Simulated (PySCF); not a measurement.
Field gradients from PBE0/pcSseg-1 densities (PySCF, non-relativistic) at GFN2-xTB geometries, isolated species, one conformer each; χzz is the principal value of largest magnitude, with Q(14N) = 0.02044 b. GFN2-xTB bond lengths can be off by several hundredths of an ångström, more for odd bonds, and the gradients follow them. With a basis this small, the couplings can be 20 % off.

**Question.** These 14N couplings (χzz in MHz, η) are listed in rising order: (-5.662, 0.14); (-5.434, 0.35); (-5.112, 0.31); (-4.874, 0.38); (-4.543, 0.03); (-2.782, 0.21). Assign them to: the pyrrole-type nitrogen of `C1=CCC(n2cccc2)=CC1`; N11 (pyridine-type nitrogen) in `[CH3:1][CH:2]([CH3:3])[CH2:4][n:5]1[n:6][cH:7][c:8]([C:9]#[N:10])[n:11]1`; N6 (pyridine-type nitrogen) in `[CH3:1][S:2][c:3]1[s:4][n:5][n:6][c:7]1[C:8]([F:9])([F:10])[F:11]`; the nitrile nitrogen of `N#C[C@H]1C[Si@H](C2CC2)C1`; the pyridine-type nitrogen of `C=C(C)/C=C\c1ccccn1`; the imine nitrogen of `[H]/N=C/[C@H]1C[Si@](C)(C#C)C1`.

**Answer.** -5.662 MHz, η 0.14: N6 (pyridine-type nitrogen) in `[CH3:1][S:2][c:3]1[s:4][n:5][n:6][c:7]1[C:8]([F:9])([F:10])[F:11]`; -5.434 MHz, η 0.35: the pyridine-type nitrogen of `C=C(C)/C=C\c1ccccn1`; -5.112 MHz, η 0.31: N11 (pyridine-type nitrogen) in `[CH3:1][CH:2]([CH3:3])[CH2:4][n:5]1[n:6][cH:7][c:8]([C:9]#[N:10])[n:11]1`; -4.874 MHz, η 0.38: the imine nitrogen of `[H]/N=C/[C@H]1C[Si@](C)(C#C)C1`; -4.543 MHz, η 0.03: the nitrile nitrogen of `N#C[C@H]1C[Si@H](C2CC2)C1`; -2.782 MHz, η 0.21: the pyrrole-type nitrogen of `C1=CCC(n2cccc2)=CC1`.

All sites together:

| nucleus | site | Vzz (au) | η | χzz (MHz) |
| --- | --- | --- | --- | --- |
| 14N | the pyrrole-type nitrogen of C1=CCC(n2cccc2)=CC1 | -0.579 | 0.21 | -2.782 |
| 14N | N11 (pyridine-type nitrogen) in [CH3:1][CH:2]([CH3:3])[CH2:4][n:5]1[n:6][cH:7][c:8]([C:9]#[N:10])[n:11]1 | -1.064 | 0.31 | -5.112 |
| 14N | N6 (pyridine-type nitrogen) in [CH3:1][S:2][c:3]1[s:4][n:5][n:6][c:7]1[C:8]([F:9])([F:10])[F:11] | -1.179 | 0.14 | -5.662 |
| 14N | the nitrile nitrogen of N#C[C@H]1C[Si@H](C2CC2)C1 | -0.946 | 0.03 | -4.543 |
| 14N | the pyridine-type nitrogen of C=C(C)/C=C\c1ccccn1 | -1.131 | 0.35 | -5.434 |
| 14N | the imine nitrogen of [H]/N=C/[C@H]1C[Si@](C)(C#C)C1 | -1.015 | 0.38 | -4.874 |

Cost: 6 timed runs behind this (PBE0/pcSseg-1 NMR shielding; inputs of 14 to 22 atoms) needed 46 s to 2.3 min of wall time each (median 54 s), on one thread of various Arm Neoverse and Intel Xeon processors (where recorded). Some hosts were shared with other jobs, which can slow a run.
